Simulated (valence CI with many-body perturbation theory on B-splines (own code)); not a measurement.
Db⁹⁸⁺: calculated level list

Calculated by configuration interaction combined with many-body perturbation theory (CI+MBPT): five valence electrons over a frozen Dirac-Fock core [He], radial functions for each j: 11 s, 11 p, 10 d, 8 f, 5 g, 2 h, with the one-electron correlation potential Σ1 (screened to all orders), the two-electron term Σ2, the three-electron term Σ3, Breit, model QED; selected single and double excitations, second order for the rest, scaled by the run's own slope (own B-spline code, finite nucleus).

No measured spectrum was set against this ion. As an estimate, large intervals hold to a few tenths of a per cent, small ones and those within an open d or f shell to about a per cent. Among the levels kept, up to 6500 cm⁻¹ of a level comes from second order outside the variational space, and about a tenth of that is noise between levels of different J, which matters for small intervals.

Levels 1 to 45 of 107, with energies above the lowest level, (2s^2 2p1/2^2 2p3/2) J=3/2. "Leading %" is the weight of the configuration and term that name the level; weights of strongly mixed levels are sums over their largest components and can fall short. In the jj column 3d3/2^4 stands for four electrons in 3d with j = 3/2.

```tsv
No.	Configuration	Term	J	E (Ry)	Leading %	Second component	g	Leading jj
1	2s2.2p3	2P°	3/2	0.0	50	28 % 2s2.2p3 2D°	1.263	2s^2 2p1/2^2 2p3/2 (100 %)
2	2s2.2p3	4S°	3/2	572.5	56	44 % 2s2.2p3 2D°	1.401	2s^2 2p1/2 2p3/2^2 (100 %)
3	2s2.2p3	2D°	5/2	573.6	100		1.116	2s^2 2p1/2 2p3/2^2 (100 %)
4	2s2.2p3	2P°	1/2	581.0	100		0.547	2s^2 2p1/2 2p3/2^2 (100 %)
5	2s.2p4	4P	5/2	617.3	68	32 % 2s.2p4 2D	1.388	2s 2p1/2^2 2p3/2^2 (100 %)
6	2s.2p4	2S	1/2	630.6	66	23 % 2s.2p4 4P	1.900	2s 2p1/2^2 2p3/2^2 (100 %)
7	2s.2p4	2P	3/2	630.8	55	34 % 2s.2p4 2D	1.133	2s 2p1/2^2 2p3/2^2 (100 %)
8	2s2.2p3	2P°	3/2	1156.8	50	28 % 2s2.2p3 2D°	1.255	2s^2 2p3/2^3 (99 %)
9	2s.2p4	4P	3/2	1194.6	87	8 % 2s.2p4 2D	1.562	2s 2p1/2 2p3/2^3 (100 %)
10	2s.2p4	2D	5/2	1197.5	68	32 % 2s.2p4 4P	1.239	2s 2p1/2 2p3/2^3 (100 %)
11	2s.2p4	2D	3/2	1207.3	58	41 % 2s.2p4 2P	0.944	2s 2p1/2 2p3/2^3 (100 %)
12	2s.2p4	2P	1/2	1207.4	66	34 % 2s.2p4 4P	1.296	2s 2p1/2 2p3/2^3 (100 %)
13	2p5	2P°	3/2	1256.9	99		1.259	2p1/2^2 2p3/2^3 (99 %)
14	2s2.2p2.3s	4P	1/2	1257.9	45	33 % 2s2.2p2.3s 2S	1.958	2s^2 2p1/2^2 3s (100 %)
15	2s2.2p2.3p	2P°	1/2	1271.5	48	37 % 2s2.2p2.3p 4D°	0.617	2s^2 2p1/2^2 3p1/2 (100 %)
16	2s2.2p2.3p	2P°	3/2	1441.4	36	19 % 2s2.2p2.3p 4D°	1.302	2s^2 2p1/2^2 3p3/2 (100 %)
17	2s2.2p2.3d	2D	3/2	1451.3	44	31 % 2s2.2p2.3d 4F	0.766	2s^2 2p1/2^2 3d3/2 (100 %)
18	2s2.2p2.3d	2D	5/2	1488.0	38	18 % 2s2.2p2.3d 4D	1.170	2s^2 2p1/2^2 3d5/2 (100 %)
19	2s.2p4	4P	1/2	1785.4	43	34 % 2s.2p4 2S	1.868	2s 2p3/2^4 (100 %)
20	2s2.2p2.3s	4P	3/2	1833.7	88	9 % 2s2.2p2.3s 2P	1.619	2s^2 2p1/2 2p3/2 3s (100 %)
21	2p5	2P°	1/2	1834.6	100		0.547	2p1/2 2p3/2^4 (100 %)
22	2s2.2p2.3s	2D	5/2	1834.7	66	34 % 2s2.2p2.3s 4P	1.257	2s^2 2p1/2 2p3/2 3s (100 %)
23	2s2.2p2.3s	2P	1/2	1834.9	67	33 % 2s2.2p2.3s 4P	1.262	2s^2 2p1/2 2p3/2 3s (100 %)
24	2s2.2p2.3s	2D	3/2	1835.7	64	35 % 2s2.2p2.3s 2P	0.897	2s^2 2p1/2 2p3/2 3s (100 %)
25	2s2.2p2.3p	4P°	1/2	1846.8	50	28 % 2s2.2p2.3p 4D°	1.705	2s^2 2p1/2 2p3/2 3p1/2 (100 %)
26	2s2.2p2.3p	4D°	3/2	1847.1	53	24 % 2s2.2p2.3p 2D°	1.081	2s^2 2p1/2 2p3/2 3p1/2 (100 %)
27	2s2.2p2.3p	2F°	5/2	1847.6	51	30 % 2s2.2p2.3p 2D°	0.991	2s^2 2p1/2 2p3/2 3p1/2 (100 %)
28	2s2.2p2.3p	2P°	3/2	1854.8	43	23 % 2s2.2p2.3p 2D°	1.258	2s^2 2p1/2 2p3/2 3p1/2 (99 %)
29	2s.2p3.3s	4P°	5/2	1874.0	50	23 % 2s.2p3.3s 6S°	1.530	2s 2p1/2^2 2p3/2 3s (100 %)
30	2s2.2p2.4s	4P	1/2	1875.7	45	33 % 2s2.2p2.4s 2S	1.977	2s^2 2p1/2^2 4s (100 %)
31	2s.2p3.3s	2P°	3/2	1877.9	35	22 % 2s.2p3.3s 4S°	1.359	2s 2p1/2^2 2p3/2 3s (99 %)
32	2s2.2p2.4p	2P°	1/2	1880.9	47	36 % 2s2.2p2.4p 4D°	0.644	2s^2 2p1/2^2 4p1/2 (98 %)
33	2s.2p3.3s	2P°	1/2	1886.2	43	28 % 2s.2p3.3s 4D°	0.803	2s 2p1/2^2 2p3/2 3s (97 %)
34	2s.2p3.3s	2P°	3/2	1887.6	41	20 % 2s.2p3.3s 4S°	1.339	2s 2p1/2^2 2p3/2 3s (100 %)
35	2s.2p3.3p	2D	5/2	1888.4	27	19 % 2s.2p3.3p 4D	1.264	2s 2p1/2^2 2p3/2 3p1/2 (100 %)
36	2s.2p3.3p	4P	3/2	1888.8	30	19 % 2s.2p3.3p 6P	1.587	2s 2p1/2^2 2p3/2 3p1/2 (100 %)
37	2s.2p3.3p	2D	3/2	1899.5	37	20 % 2s.2p3.3p 4F	0.934	2s 2p1/2^2 2p3/2 3p1/2 (100 %)
38	2s.2p3.3p	2P	1/2	1899.5	37	19 % 2s.2p3.3p 4P	1.251	2s 2p1/2^2 2p3/2 3p1/2 (100 %)
39	2s2.2p2.4p	2P°	3/2	1951.2	37	19 % 2s2.2p2.4p 4D°	1.316	2s^2 2p1/2^2 4p3/2 (100 %)
40	2s2.2p2.4d	2D	3/2	1955.0	44	31 % 2s2.2p2.4d 4F	0.781	2s^2 2p1/2^2 4d3/2 (100 %)
41	2s2.2p2.4d	2D	5/2	1970.7	38	17 % 2s2.2p2.4d 4D	1.183	2s^2 2p1/2^2 4d5/2 (100 %)
42	2s2.2p2.4f	2F°	5/2	1972.2	43	29 % 2s2.2p2.4f 4G°	0.840	2s^2 2p1/2^2 4f5/2 (100 %)
43	2s2.2p2.4f	2F°	7/2	1979.2	38	17 % 2s2.2p2.4f 2G°	1.127	2s^2 2p1/2^2 4f7/2 (100 %)
44	2s2.2p2.3p	4D°	5/2	2016.1	50	36 % 2s2.2p2.3p 4P°	1.383	2s^2 2p1/2 2p3/2 3p3/2 (100 %)
45	2s2.2p2.3p	2P°	1/2	2016.4	38	29 % 2s2.2p2.3p 4P°	1.535	2s^2 2p1/2 2p3/2 3p3/2 (100 %)
```

The ionisation energy to 2s2.2p2 3P_0 of the next ion comes out as 35334 eV (NIST: 35300 ± 500 eV (theoretical)). All 107 levels together are meant to be complete up to 2376.0 Ry.

Run time: a run of the calculation behind this took 1.9 min of wall time on one thread of Arm Neoverse V1. The host was shared with other jobs.
